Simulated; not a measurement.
Reactions of C₄H₁₁NSi (`C=C[SiH](N)CC`).

Program: an electronic-structure code. Geometries: PBE0-D4/def2-TZVP. ΔE: electronic, gas phase. CCSD(T)/CBS adds triple-zeta CCSD(T) − MP2 to the extrapolated MP2 energy (def2 sets, frozen cores). This one scheme is used for every species. DFT in def2-TZVPP. Each species was taken in one conformer, which may not be the lowest.

| reaction | r2SCAN-D4 (eV) | ωB97X-V (eV) | CCSD(T)/CBS(def2) (eV) |
| --- | --- | --- | --- |
| `C=C[SiH](N)CC` + H₂ → `CC[SiH2]N` + ethylene | -0.10 | -0.16 | -0.13 |
| `C=C[SiH](N)CC` → ethylene + `CC[Si]N` | 1.79 | 1.78 | 1.68 |
| `C=C[SiH](N)CC` → `C=C[SiH2]N` + ethylene | 1.57 | 1.58 | 1.47 |
| `C=C[SiH](N)CC` + `[OH][AlH2]` → `C=C[O][AlH2]` + `CC[SiH2]N` | 0.63 | 0.63 | 0.75 |

Largest T1 diagnostic: 0.013, for `C=C[O][AlH2]`.

Wall times of runs on species here: PBE0-D4/def2-TZVP vibrational analysis (7 runs), 0.15 s to 5.3 min each. They ran on 2 to 4 threads of AMD EPYC 7R13 or Arm Neoverse V1 (where recorded). Some shared hosts; development build.
